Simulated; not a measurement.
Problem. Md LXIV, 38 electrons, occupied as [Kr] 4d2. All-electron calculation, scalar-relativistic Kohn-Sham, exchange-only LDA, spin-polarised, spherical densities, point nucleus; open shells are filled with parallel spins first (spin-orbit coupling, left out, can overturn this in heavy ions). Program: a radial shooting solver on a logarithmic mesh with Libxc functionals. Some entries of the table are withheld. Estimate them.

orbital,occ.,eigenvalue (eV),<r> (bohr),r(max) (bohr)
1s up,1,-150385.8,0.01177,0.006747
1s down,1,-150385.6,0.01177,0.006747
2s up,1,-32230.11,0.04937,0.04144
2s down,1,-32226.60,0.04937,0.04144
2p up,3,-26479.86,0.04747,0.03659
2p down,3,-26476.65,0.04746,0.03659
3s up,1,-11037.65,0.1265,0.1176
3s down,1,-11035.10,0.1265,0.1176
3p up,3,-9459.933,0.1324,0.1227
3p down,3,-9457.133,0.1324,0.1227
3d up,5,-8340.468,0.1205,0.1004
3d down,5,-8336.995,0.1205,0.1004
4s up,1,-5217.728,0.2533,0.2499
4s down,1,-5208.461,0.2533,0.2498
4p up,3,(1),0.2693,0.2669
4p down,3,(2),0.2694,0.2669
4d up,2,-4194.882,0.2670,(3)
4d down,0,-4185.674,0.2671,(4)

Solution. 
(1) 4p up eigenvalue (eV): -4639.919
(2) 4p down eigenvalue (eV): -4630.751
(3) 4d up r(max) (bohr): 0.2619
(4) 4d down r(max) (bohr): 0.2619

The calculation behind this needed 0.2 s (wall time) on one thread (processor not recorded).
